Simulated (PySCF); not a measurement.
Predicted microwave data (CAM-B3LYP/def2-SVPD in PySCF (dipole) on a GFN2-xTB geometry, gas phase) for one isomer of C5H12OS:

* Rotational constants: A = 2951, B = 1383, C = 1167 MHz
* Dipole components: |μa| = 0.85 D, |μb| = 0.32 D, |μc| = 0.37 D
* Inertial defect: -103.50 u·Å²
* κ: -0.76

**Question.** Which candidate fits, each taken in the one conformer that was computed?
A. `[CH3:1][CH2:2][O:3][C@H:4]([CH3:5])[S:6][CH3:7]` with C1–C2–O3–C4 -178°, C2–O3–C4–C5 -166°, O3–C4–S6–C7 55°
B. `[CH3:1][O:2][C:3]([CH3:4])([CH3:5])[CH2:6][SH:7]` with C1–O2–C3–C4 -68°, O2–C3–C6–S7 -61°, C3–C6–S7–H 52°

**Answer.** A. It is CCO[C@H](C)SC, an asymmetric top, point group C1. The candidates at the same level (rigid rotor, commonest isotopes):

| SMILES | A (MHz) | B (MHz) | C (MHz) | μa (D) | μb (D) | μc (D) | Δ (u·Å²) | point group | rotor |
| --- | --- | --- | --- | --- | --- | --- | --- | --- | --- |
| CCO[C@H](C)SC | 2951 | 1383 | 1167 | 0.85 | 0.32 | 0.37 | -103.50 | C1 | asymmetric top |
| COC(C)(C)CS | 3013 | 1493 | 1294 | 2.60 | 0.80 | 0.30 | -115.61 | C1 | asymmetric top |

`COC(C)(C)CS` has C 11 % too high. No structure here is proved a minimum.

Of two timed runs behind this (TDDFT CAM-B3LYP/def2-SVPD; inputs of 19 atoms), the shorter took 60 s of wall time and the longer 1.7 min, on one thread of Intel Xeon 6975P-C (where recorded). Some hosts were shared with other jobs, which can slow a run.
